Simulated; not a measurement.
Values are calculated unless marked as measured or tabulated.
Question: Spin polarisation of the 5p3 shell in the xenon ion Xe3+. Start: [Kr] 4d10 5s2 5p(up 1.5, down 1.5); electrons of 5p are moved from spin down to spin up, other shells keep equal spins. Code: a radial shooting solver on a logarithmic mesh with Libxc functionals. Model: scalar-relativistic Kohn-Sham, PBE, spin-polarised, spherical densities, finite nucleus; Fermi nuclear charge, rms radius of each element as measured or else 0.836 A^(1/3) + 0.57 fm. Estimate the energy gained and the exchange splitting at a moment of 3 Bohr magnetons.

Answer: At moment 3 the spin-polarisation energy is -2.145 eV and the 5p exchange splitting 2.870 eV, that is 0.957 eV per Bohr magneton; E = -I m^2/4 would give I = 0.953 eV.

Of two timed runs behind this, the shorter took 0.2 s of wall time and the longer 0.21 s, on one thread (processor not recorded).
